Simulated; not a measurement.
NbSe(OEt)3 (C6H15NbO3Se). Charge 0, multiplicity 1. Geometry r2SCAN-D4/def2-SVP.

```xyz
26

Nb   -0.0818    0.0395    0.0472
Se    1.7882   -0.6479   -1.1240
O     0.3412    0.1355    1.8737
C     1.3172    0.0135    2.8890
C     2.4110    1.0502    2.7306
H     0.8017    0.1287    3.8595
H     1.7401   -1.0076    2.8556
H     3.1575    0.9465    3.5338
H     2.9215    0.9226    1.7630
H     1.9920    2.0677    2.7756
O    -1.4596   -1.2057   -0.2300
C    -1.8589   -2.4354   -0.8022
C    -1.1461   -3.6034   -0.1513
H    -2.9532   -2.5203   -0.6748
H    -1.6504   -2.4075   -1.8877
H    -1.4761   -4.5535   -0.6002
H    -0.0573   -3.5128   -0.2918
H    -1.3600   -3.6370    0.9285
O    -0.6063    1.7293   -0.5810
C    -0.4002    2.7778   -1.5066
C    -0.6964    2.3289   -2.9232
H    -1.0590    3.6144   -1.2118
H     0.6446    3.1293   -1.4197
H    -0.5408    3.1593   -3.6299
H    -0.0293    1.5002   -3.2090
H    -1.7397    1.9877   -3.0132
```

In the def2 sets Nb takes a core potential, while STO-3G treats all electrons; there is no spin–orbit coupling.

Task: Estimate the orbital energies around the gap (eV) with HF/STO-3G, PBE-D4/def2-SVP, r2SCAN-D4/def2-TZVP, PBE0-D4/def2-TZVP, r2SCAN0-D4/def2-TZVP.

Result: 
```
orbital  HF/STO-3G  PBE-D4/def2-SVP  r2SCAN-D4/def2-TZVP  PBE0-D4/def2-TZVP  r2SCAN0-D4/def2-TZVP
HOMO−13     -13.35            -9.21                -9.65             -10.79                -11.04
HOMO−12     -13.35            -9.21                -9.64             -10.79                -11.04
HOMO−11     -13.17            -9.01                -9.47             -10.66                -10.91
HOMO−10     -13.17            -9.00                -9.46             -10.64                -10.90
 HOMO−9     -13.03            -8.99                -9.45             -10.63                -10.89
 HOMO−8     -10.70            -7.83                -8.22              -9.41                 -9.63
 HOMO−7     -10.70            -7.83                -8.22              -9.41                 -9.63
 HOMO−6     -10.40            -7.58                -7.99              -9.15                 -9.38
 HOMO−5      -9.09            -6.71                -7.13              -8.30                 -8.53
 HOMO−4      -9.09            -6.71                -7.12              -8.29                 -8.53
 HOMO−3      -8.68            -6.61                -7.03              -8.20                 -8.44
 HOMO−2      -7.12            -6.33                -6.70              -7.65                 -7.85
 HOMO−1      -5.82            -5.60                -5.94              -6.77                 -6.94
   HOMO      -5.82            -5.60                -5.94              -6.76                 -6.94
   LUMO       5.71            -1.93                -2.01              -1.37                 -1.33
 LUMO+1       5.72            -1.92                -2.01              -1.37                 -1.33
 LUMO+2       7.25            -0.77                -0.80              -0.23                 -0.18
 LUMO+3       7.50            -0.71                -0.73              -0.04                  0.04
 LUMO+4       7.52            -0.70                -0.71              -0.03                  0.05
 LUMO+5      11.11            -0.04                 0.29               0.42                  0.76
```

Cost: 5 timed runs behind this (inputs of 26 atoms) took 1.8 to 45 s of wall time each (median 25 s), on 4 threads of Arm Neoverse V2. Among them: PBE-D4/def2-SVP single point, 6.5 s; r2SCAN-D4/def2-TZVP single point, 25 s; r2SCAN0-D4/def2-TZVP single point, 39 s; PBE0-D4/def2-TZVP single point, 45 s. Launch command: `dft run in.yaml --threads 4 --pin off --events-out ev --progress --plain --max-ram 6963MiB`. The times give a sense of scale, and aren't a controlled comparison. The hosts were shared, and the program was a development build.
